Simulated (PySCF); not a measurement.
Ligands exchanged one at a time, Ge OCH3-SH. Gas-phase values, no solvent. One relaxed conformer stands for each flexible species; it need not be the lowest. Strings in code marks are SMILES.

Calculation: PBE0-D4/def2-TZVP // PBE0-D4/def2-SVP run with PySCF. All candidates: neutral, multiplicity 1. Delta-SCF ions had no search for a lower state. Excitations are Tamm–Dancoff values on a coarser integration grid. The basis has no diffuse functions, so Rydberg states are missing or too high.

```yaml
S1 excitation (TDA): 6.89 eV
HOMO: -8.05 eV
vertical ionisation energy (Delta-SCF): 9.76 eV
```

**Question.** Which member has these values?
A) `[SH][Ge]([SH])([SH])[SH]`
B) `C[O][Ge]([O]C)([O]C)[O]C`
C) `C[O][Ge]([SH])([SH])[O]C`
D) `C[O][Ge]([SH])([SH])[SH]`

**Answer.** B, `C[O][Ge]([O]C)([O]C)[O]C`. The others give `C[O][Ge]([SH])([SH])[SH]`: 5.16 eV, -7.55 eV, 9.37 eV; `C[O][Ge]([SH])([SH])[O]C`: 5.75 eV, -7.78 eV, 9.60 eV; `[SH][Ge]([SH])([SH])[SH]`: 4.97 eV, -7.63 eV, 9.35 eV
